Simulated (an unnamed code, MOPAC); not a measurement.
Molecule: NH₄, charge 0, multiplicity 2. SMILES: N.[H]

Atoms: N1, H2, H3, H4, H5. Bonds: N1-H2, N1-H3, N1-H4.

Bond lengths (Å) and angles (degrees) optimised at PM7 with MOPAC; HF/STO-3G with the unnamed code; HF/6-31G* with the unnamed code; B3LYP/6-31G* with the unnamed code, each started from the B3LYP-D3(BJ)/def2-TZVP structure (unnamed code) of the last column. A row stands for all coordinates that are equal there. 6-31G* holds six Cartesian d functions. No wavenumbers were computed at HF/STO-3G, so these may be saddle points.

| coordinate | PM7 | HF/STO-3G | HF/6-31G* | B3LYP/6-31G* | B3LYP-D3(BJ)/def2-TZVP |
|---|---|---|---|---|---|
| N1-H2 | 0.996 | 1.033 | 1.003 | 1.018 | 1.013 |
| H2-N1-H3 | 110.0 | 104.2 | 107.2 | 107.1 | 108.3 |

Mean signed difference of all 3 bond lengths from B3LYP-D3(BJ)/def2-TZVP: PM7 -0.017 Å, HF/STO-3G 0.020 Å, HF/6-31G* -0.010 Å, B3LYP/6-31G* 0.006 Å.
